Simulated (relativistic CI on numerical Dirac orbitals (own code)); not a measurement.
# Level scheme of Hs³³⁺

Calculated at this level of theory: Dirac-Coulomb-Breit CI, KLI orbitals optimised for each configuration, QED by a radiative potential, unscaled Slater integrals (own radial code, finite nucleus).

Configuration list (outside the closed core [Kr] 4d10): 4f¹⁴5s²5p⁶5d⁷, 4f¹⁴5s²5p⁶5d⁶5f, 4f¹⁴5s²5p⁵5d⁸, 4f¹⁴5s²5p⁶5d⁶6s, 4f¹⁴5s²5p⁶5d⁶5g, 4f¹⁴5s²5p⁵5d⁷5f, 4f¹⁴5s5p⁶5d⁸, 4f¹⁴5s²5p⁶5d⁵5f6s, 4f¹⁴5s²5p⁶5d⁶6p, 4f¹⁴5s²5p⁵5d⁷5g, 4f¹⁴5s5p⁶5d⁷5f, 4f¹⁴5s²5p⁶5d⁵6s6p, 4f¹⁴5s²5p⁶5d⁶6d, 4f¹⁴5s²5p⁵5d⁷6s, 4f¹⁴5s²5p⁶5d⁶7s, 4f¹⁴5s5p⁶5d⁷6s, 4f¹³5s²5p⁶5d⁸, 4f¹⁴5s²5p⁶5d⁵6s², 4f¹⁴5s²5p⁶5d⁴5f6s², 4f¹⁴5s²5p⁶5d⁴5g6s², 4f¹⁴5s²5p⁵5d⁵5f6s², 4f¹⁴5p⁶5d⁹, 4f¹⁴5p⁵5d¹⁰, 4f¹⁴5p⁵5d⁹5f. Double excitations out of closed p, d and f shells are left out; levels of such configurations are missing from the list, as are those of other unlisted configurations, and high levels can miss mixing partners. These lack a partner that the ground configuration has and come out too high: 4f¹⁴5s²5p⁵5d⁷5g, 4f¹⁴5s²5p⁵5d⁷6s, 4f¹³5s²5p⁶5d⁸.

The lowest level is 4f¹⁴5s²5p⁶5d⁷ ⁴F9/2, with 55 % of that term; Hund's rules for 4f¹⁴5s²5p⁶5d⁷ give ⁴F with J = 9/2, in agreement.

| No. | Configuration | Term | J | E (cm⁻¹) | % | Landé g | jj configuration (%) |
| --- | --- | --- | --- | --- | --- | --- | --- |
| 1 | 4f¹⁴5s²5p⁶5d⁷ | ⁴F | 9/2 | 0 | 55 | 1.218 | 5d5/2^3 (99) |
| 2 | 4f¹⁴5s²5p⁶5d⁷ | ²P | 3/2 | 31800 | 49 | 1.212 | 5d5/2^3 (99) |
| 3 | 4f¹⁴5s²5p⁶5d⁷ | ²D | 5/2 | 54498 | 50 | 1.218 | 5d5/2^3 (98) |
| 4 | 4f¹⁴5s²5p⁶5d⁷ | ⁴F | 7/2 | 234642 | 83 | 1.181 | 5d3/2^3 5d5/2^4 (99) |
| 5 | 4f¹⁴5s²5p⁶5d⁷ | ⁴F | 9/2 | 252185 | 38 | 1.118 | 5d3/2^3 5d5/2^4 (99) |
| 6 | 4f¹⁴5s²5p⁶5d⁷ | ⁴P | 3/2 | 259879 | 37 | 1.047 | 5d3/2^3 5d5/2^4 (99) |
| 7 | 4f¹⁴5s²5p⁶5d⁷ | ⁴P | 5/2 | 263573 | 57 | 1.379 | 5d3/2^3 5d5/2^4 (98) |
| 8 | 4f¹⁴5s²5p⁶5d⁷ | ⁴P | 1/2 | 268596 | 50 | 1.667 | 5d3/2^3 5d5/2^4 (99) |
| 9 | 4f¹⁴5s²5p⁶5d⁷ | ²H | 11/2 | 273483 | 99 | 1.087 | 5d3/2^3 5d5/2^4 (99) |
| 10 | 4f¹⁴5s²5p⁶5d⁷ | ²F | 7/2 | 290939 | 58 | 1.043 | 5d3/2^3 5d5/2^4 (98) |
| 11 | 4f¹⁴5s²5p⁶5d⁷ | ²F | 5/2 | 299079 | 57 | 1.014 | 5d3/2^3 5d5/2^4 (98) |
| 12 | 4f¹⁴5s²5p⁶5d⁷ | ²D | 3/2 | 350576 | 88 | 0.809 | 5d3/2^3 5d5/2^4 (98) |
| 13 | 4f¹⁴5s²5p⁶5d⁷ | ⁴F | 5/2 | 489341 | 66 | 1.090 | 5d3/2^2 5d5/2^5 (99) |
| 14 | 4f¹⁴5s²5p⁶5d⁷ | ⁴P | 3/2 | 498218 | 37 | 1.146 | 5d3/2^2 5d5/2^5 (99) |
| 15 | 4f¹⁴5s²5p⁶5d⁷ | ²H | 9/2 | 512554 | 56 | 1.008 | 5d3/2^2 5d5/2^5 (99) |
| 16 | 4f¹⁴5s²5p⁶5d⁷ | ²P | 1/2 | 513520 | 50 | 1.662 | 5d3/2^2 5d5/2^5 (99) |
| 17 | 4f¹⁴5s²5p⁶5d⁷ | ²G | 7/2 | 518737 | 46 | 1.036 | 5d3/2^2 5d5/2^5 (98) |
| 18 | 4f¹⁴5s²5p⁶5d⁷ | ²D | 5/2 | 581635 | 67 | 1.168 | 5d3/2^2 5d5/2^5 (98) |
| 19 | 4f¹⁴5s²5p⁶5d⁷ | ²D | 3/2 | 763721 | 51 | 0.834 | 5d3/2 5d5/2^6 (99) |
| 20 | 4f¹⁴5s²5p⁵5d⁸ | ⁴G° | 11/2 | 1482546 | 84 | 1.248 | 5p3/2^3 5d5/2^4 (93) |
| 21 | 4f¹⁴5s²5p⁵5d⁸ | ⁴F° | 9/2 | 1486449 | 30 | 1.201 | 5p3/2^3 5d5/2^4 (51) |
| 22 | 4f¹⁴5s²5p⁵5d⁸ | ²D° | 5/2 | 1492614 | 48 | 1.183 | 5p3/2^3 5d5/2^4 (84) |
| 23 | 4f¹⁴5s²5p⁶5d⁶5f | ⁴F° | 7/2 | 1501934 | 14 | 1.218 | 5d5/2^2 5f5/2 (70) |
| 24 | 4f¹⁴5s²5p⁵5d⁸ | ²P° | 1/2 | 1502349 | 34 | 1.032 | 5p3/2^3 5d5/2^4 (63) |
| 25 | 4f¹⁴5s²5p⁵5d⁸ | ²F° | 7/2 | 1509893 | 47 | 1.233 | 5p3/2^3 5d5/2^4 (90) |
| 26 | 4f¹⁴5s²5p⁶5d⁶5f | ²H° | 9/2 | 1514542 | 16 | 1.104 | 5d5/2^2 5f5/2 (58) |
| 27 | 4f¹⁴5s²5p⁶5d⁶5f | ⁴H° | 11/2 | 1517326 | 22 | 1.144 | 5d5/2^2 5f5/2 (89) |
| 28 | 4f¹⁴5s²5p⁶5d⁶5f | ⁴D° | 3/2 | 1521869 | 15 | 1.151 | 5d5/2^2 5f5/2 (63) |
| 29 | 4f¹⁴5s²5p⁶5d⁶5f | ⁴D° | 5/2 | 1526526 | 19 | 1.245 | 5d5/2^2 5f5/2 (84) |
| 30 | 4f¹⁴5s²5p⁶5d⁶5f | ⁴D° | 3/2 | 1532472 | 22 | 1.376 | 5d5/2^2 5f5/2 (93) |
| 31 | 4f¹⁴5s²5p⁶5d⁶5f | ⁴D° | 1/2 | 1536954 | 48 | 0.537 | 5d5/2^2 5f5/2 (74) |
| 32 | 4f¹⁴5s²5p⁶5d⁶5f | ⁴F° | 5/2 | 1538207 | 20 | 1.082 | 5d5/2^2 5f5/2 (93) |
| 33 | 4f¹⁴5s²5p⁶5d⁶5f | ⁴H° | 13/2 | 1541038 | 22 | 1.126 | 5d5/2^2 5f5/2 (84) |
| 34 | 4f¹⁴5s²5p⁶5d⁶5f | ²G° | 9/2 | 1554542 | 21 | 1.074 | 5d5/2^2 5f5/2 (94) |
| 35 | 4f¹⁴5s²5p⁶5d⁶5f | ²G° | 7/2 | 1559564 | 21 | 1.046 | 5d5/2^2 5f5/2 (80) |
| 36 | 4f¹⁴5s²5p⁶5d⁶5f | ⁴F° | 7/2 | 1568928 | 15 | 1.182 | 5d5/2^2 5f7/2 (35) |
| 37 | 4f¹⁴5s²5p⁶5d⁶5f | ²D° | 3/2 | 1576262 | 21 | 1.070 | 5d5/2^2 5f7/2 (41) |
| 38 | 4f¹⁴5s²5p⁶5d⁶5f | ⁴H° | 13/2 | 1585073 | 35 | 1.153 | 5d5/2^2 5f7/2 (83) |
| 39 | 4f¹⁴5s²5p⁶5d⁶5f | ⁴I° | 15/2 | 1593194 | 42 | 1.192 | 5d5/2^2 5f7/2 (98) |
| 40 | 4f¹⁴5s²5p⁵5d⁸ | ²D° | 5/2 | 1593956 | 32 | 1.147 | 5p3/2^3 5d5/2^4 (59) |
| 41 | 4f¹⁴5s²5p⁵5d⁸ | ²P° | 3/2 | 1601733 | 47 | 1.226 | 5p3/2^3 5d5/2^4 (84) |
| 42 | 4f¹⁴5s²5p⁶5d⁶5f | ²F° | 5/2 | 1605919 | 29 | 0.957 | 5d5/2^2 5f5/2 (70) |
| 43 | 4f¹⁴5s²5p⁶5d⁶5f | ⁴F° | 7/2 | 1606758 | 19 | 1.276 | 5d5/2^2 5f7/2 (55) |
| 44 | 4f¹⁴5s²5p⁶5d⁶5f | ⁴G° | 11/2 | 1615747 | 38 | 1.200 | 5d5/2^2 5f7/2 (94) |
| 45 | 4f¹⁴5s²5p⁶5d⁶5f | ⁴F° | 9/2 | 1619926 | 33 | 1.198 | 5d5/2^2 5f7/2 (95) |
| 46 | 4f¹⁴5s²5p⁶5d⁶5f | ²G° | 9/2 | 1631948 | 18 | 1.189 | 5d5/2^2 5f7/2 (61) |
| 47 | 4f¹⁴5s²5p⁶5d⁶5f | ⁴D° | 3/2 | 1649645 | 29 | 1.196 | 5d5/2^2 5f7/2 (48) |
| 48 | 4f¹⁴5s²5p⁶5d⁶5f | ⁴G° | 11/2 | 1650490 | 16 | 1.120 | 5d5/2^2 5f7/2 (60) |
| 49 | 4f¹⁴5s²5p⁶5d⁶5f | ⁴P° | 1/2 | 1656475 | 28 | 1.329 | 5d5/2^2 5f7/2 (56) |
| 50 | 4f¹⁴5s²5p⁶5d⁶5f | ²F° | 5/2 | 1666617 | 21 | 1.077 | 5d5/2^2 5f7/2 (58) |
| 51 | 4f¹⁴5s²5p⁶5d⁶5f | ²D° | 3/2 | 1680536 | 20 | 1.324 | 5d5/2^2 5f7/2 (67) |
| 52 | 4f¹⁴5s²5p⁶5d⁶5f | ²F° | 7/2 | 1684921 | 29 | 1.170 | 5d5/2^2 5f7/2 (91) |
| 53 | 4f¹⁴5s²5p⁶5d⁶5f | ²F° | 5/2 | 1691423 | 22 | 1.071 | 5d5/2^2 5f7/2 (62) |
| 54 | 4f¹⁴5s²5p⁶5d⁶5f | ⁴F° | 7/2 | 1696589 | 20 | 1.089 | 5d5/2^2 5f7/2 (60) |
| 55 | 4f¹⁴5s²5p⁶5d⁶5f | ⁶G° | 7/2 | 1717946 | 20 | 1.097 | 5d3/2^3 5d5/2^3 5f5/2 (65) |
| 56 | 4f¹⁴5s²5p⁵5d⁸ | ⁴D° | 5/2 | 1720862 | 19 | 1.147 | 5d3/2^3 5d5/2^3 5f5/2 (57) |
| 57 | 4f¹⁴5s²5p⁵5d⁸ | ⁴G° | 9/2 | 1723993 | 33 | 1.126 | 5p3/2^3 5d3/2^3 5d5/2^5 (60) |
| 58 | 4f¹⁴5s²5p⁵5d⁸ | ⁴D° | 3/2 | 1730114 | 17 | 1.144 | 5d3/2^3 5d5/2^3 5f5/2 (60) |
| 59 | 4f¹⁴5s²5p⁵5d⁸ | ²F° | 7/2 | 1733514 | 16 | 1.134 | 5p3/2^3 5d3/2^3 5d5/2^5 (59) |
| 60 | 4f¹⁴5s²5p⁶5d⁶5f | ⁴P° | 1/2 | 1734217 | 17 | 1.672 | 5d3/2^3 5d5/2^3 5f5/2 (47) |
| 61 | 4f¹⁴5s²5p⁵5d⁸ | ⁴G° | 9/2 | 1735412 | 16 | 1.077 | 5d3/2^3 5d5/2^3 5f5/2 (64) |
| 62 | 4f¹⁴5s²5p⁵5d⁸ | ²D° | 3/2 | 1736336 | 15 | 1.060 | 5d3/2^3 5d5/2^3 5f5/2 (57) |
| 63 | 4f¹⁴5s²5p⁶5d⁶5f | ⁶D° | 1/2 | 1739836 | 33 | 1.932 | 5d3/2^3 5d5/2^3 5f5/2 (55) |
| 64 | 4f¹⁴5s²5p⁶5d⁶5f | ⁴H° | 7/2 | 1743884 | 19 | 1.109 | 5d3/2^3 5d5/2^3 5f5/2 (80) |
| 65 | 4f¹⁴5s²5p⁶5d⁶5f | ⁴I° | 11/2 | 1743973 | 33 | 1.063 | 5d3/2^3 5d5/2^3 5f5/2 (92) |
| 66 | 4f¹⁴5s²5p⁵5d⁸ | ⁴P° | 5/2 | 1749355 | 15 | 1.211 | 5d3/2^3 5d5/2^3 5f5/2 (44) |
| 67 | 4f¹⁴5s²5p⁶5d⁶5f | ⁴F° | 9/2 | 1749697 | 21 | 1.131 | 5d3/2^3 5d5/2^3 5f5/2 (90) |
| 68 | 4f¹⁴5s²5p⁶5d⁶5f | ⁴D° | 3/2 | 1754700 | 14 | 1.170 | 5d3/2^3 5d5/2^3 5f5/2 (58) |
| 69 | 4f¹⁴5s²5p⁶5d⁶5f | ⁴I° | 13/2 | 1755490 | 23 | 1.069 | 5d3/2^3 5d5/2^3 5f5/2 (92) |
| 70 | 4f¹⁴5s²5p⁶5d⁶5f | ²D° | 5/2 | 1756322 | 20 | 1.246 | 5d3/2^3 5d5/2^3 5f5/2 (61) |

Energies count from the lowest computed level; ° marks odd parity. Filled j subshells are mostly left out of the jj labels.

The mean weight of the leading LS term, summed over parents, in these 70 levels is 35 %, and that of the leading jj configuration (from the same eigenvectors) 78 %, so jj coupling describes them better and the LS labels are nominal.

At this charge energies of transitions that change n are usually good to better than 1 %, and those within a shell (Δn = 0) to a few per cent. Terms inside the open d or f shell come out 10 to 20 % too wide with unscaled integrals.

LS names give the leading component of a level, which can be under half, so a name can repeat, a term be missing and a line seem to break the LS rules.

Time and hardware: the run behind this took 11 s of wall time on one thread of Arm Neoverse V2. The host was shared with other jobs, which can slow a run.
